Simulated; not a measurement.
The numbers below are computed, except where a source is named.
Neutral seaborgium inside a hard spherical wall (all orbitals vanish at R), configuration held at [Rn] 5f14 6d4 7s2 and not refilled when levels cross. Code: a radial shooting solver on a logarithmic mesh with Libxc functionals. Model: scalar-relativistic Kohn-Sham, PBEsol, spin-unpolarised, spherical densities, finite nucleus; Fermi nuclear charge, rms radius 5.97 fm (estimated from 0.836 A^(1/3) + 0.57 fm). Eigenvalues in eV, with the zero of energy where the potential of the charges vanishes at infinity; a dash marks a level that is unbound or too diffuse for the functional's potential to be trusted. A positive occupied level is held by the wall or, in an anion where self-interaction has pushed it up, behind a barrier. The pressure on the wall is -dE/dV.

R (bohr)  E (hartree)  kinetic (hartree)    e(6p)    e(5f)   e(7s)   e(6d)  e(7p, empty)  e(7d, empty)  pressure (GPa)
free      -40445.2979          51230.032  -40.371  -29.689  -6.880  -3.717        -1.135             -               0
20        -40445.2979          51230.032  -40.371  -29.689  -6.880  -3.717        -1.134             -        < 0.0001
15        -40445.2979          51230.033  -40.371  -29.689  -6.880  -3.717        -1.127         1.351        < 0.0001
8         -40445.2938          51230.069  -40.140  -29.452  -6.707  -3.516        -0.476         5.286           0.182
7         -40445.2839          51230.144  -39.786  -29.084  -6.425  -3.206         0.216         7.523           0.826
5         -40445.1227          51231.071  -36.931  -26.058  -3.636  -0.572         5.582        19.613            21.3
4         -40444.6285          51233.367  -32.524  -21.209   2.387   4.117        15.941        37.871             137
3.5       -40443.9167          51236.456  -28.499  -16.645   9.622   9.034        27.678        56.068             398
2         -40422.3481          51323.223   27.290   38.837  149.69  86.871        214.37        289.84           32200

Run times: 9 timed runs behind this took 0.18 to 0.23 s of wall time each (median 0.2 s), on one thread (processor not recorded).
